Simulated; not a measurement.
Exchange energies: the exact (Fock) value of the Kohn-Sham orbitals and density-functional approximations, as 100 (|E| - |E exact|)/|E exact|, negative where the magnitude is too small. Species: Fr+ [Rn]; Fr4+ [Hg] 6p3; Ca+ [Ar] 4s1; Hs+ [Rn] 5f14 6d5 7s2. Method: non-relativistic Kohn-Sham, LDA (Slater exchange, Perdew-Wang correlation), spin-polarised, spherical densities, point nucleus; computed with a radial shooting solver on a logarithmic mesh with Libxc functionals. Every spin shell is full or empty, so the densities are truly spherical. Functionals are evaluated on that one density, not self-consistently.

functional	Fr+	Fr4+	Ca+	Hs+
exact (hartree)	-394.159	-393.176	-35.0260	-560.999
LDA	-3.70	-3.70	-7.36	-3.32
PBE	-0.38	-0.37	-0.50	-0.33
PBEsol	-1.78	-1.77	-3.26	-1.59
RPBE	-0.27	-0.26	-0.03	-0.24
WC	-0.64	-0.64	-1.42	-0.55
AM05	-3.52	-3.52	-6.53	-3.17
SOGGA	-1.78	-1.78	-3.29	-1.60
B86b	-0.05	-0.04	+0.09	-0.03
revTPSS	-0.93	-0.93	-0.55	-0.88
SCAN	+0.01	+0.01	+0.29	-0.04
r2SCAN	-0.23	-0.22	0.00	-0.25
MS2	-0.70	-0.70	0.00	-0.69

Time and hardware: 4 timed runs behind this took 0.2 to 0.53 s of wall time each, on one thread (processor not recorded).
